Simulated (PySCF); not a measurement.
Ga(H)2(OH)(AsH3) (AsGaH₆O), SMILES [AsH3].[OH][GaH2] (of its parts, which are bonded in the computed structure), neutral, multiplicity 1. Atoms are numbered in the order given.

```xyz
9

Ga    -0.9162    -0.1687     0.9274
H     -0.2976    -1.2058     1.9356
H     -2.2153    -0.3564     0.0744
O     -0.4331     1.5736     1.1168
H      0.2113     1.7174     1.8163
As     0.9055    -0.2249    -1.1091
H      2.2768     0.2584    -0.6922
H      0.6251     0.8912    -2.0876
H      1.3867    -1.2406    -2.1297
```

Geometry optimised at PBE0-D3(BJ)/def2-SVP. The structure was generated by enumeration; whether it is a known compound was not checked.

The numbers are results of PBE0-D3(BJ)/def2-SVP run with PySCF 2.14.0, not measurements.

Frequencies are harmonic and unscaled.

Computed harmonic wavenumbers and intensities:
```
mode  ν (cm⁻¹)  IR (km/mol)  Raman (Å⁴/amu)  depolarisation  moving atoms (share of kinetic energy)
----  --------  -----------  --------------  --------------  --------------------------------------
1           62          7.0             0.5            0.70                 O 65 %, H 18 %, As 12 %
2          112          3.9             0.1            0.40                H 59 %, Ga 21 %, As 16 %
3          118          8.3             0.2            0.15                H 40 %, Ga 31 %, As 25 %
4          205          5.2             0.5            0.72                                  H 97 %
5          295          6.8             3.6            0.71                           H 80 %, O 9 %
6          329         68.6             2.6            0.75                                  H 94 %
7          444         19.6             7.5            0.73                                  H 93 %
8          494         47.7            10.2            0.72                                  H 95 %
9          631        297.0             9.5            0.17                          H 77 %, O 15 %
10         665        112.1             5.9            0.27                 O 61 %, H 23 %, Ga 15 %
11         735         87.0            16.4            0.73                                  H 95 %
12         811         96.5             3.2            0.75                           H 90 %, O 9 %
13         914         58.2            20.7            0.63                                  H 96 %
14        1015         11.6            37.9            0.75                                  H 99 %
15        1016          8.9            41.4            0.75                                  H 99 %
16        1956        186.4           143.9            0.20                                  H 99 %
17        1990        142.4           157.8            0.18                                  H 99 %
18        2254        110.6           416.7            0.16                                  H 99 %
19        2291         45.5           180.8            0.42                                  H 99 %
20        2307         38.4           148.2            0.63                                  H 99 %
21        3917         49.8           100.7            0.24                                  H 94 %
```
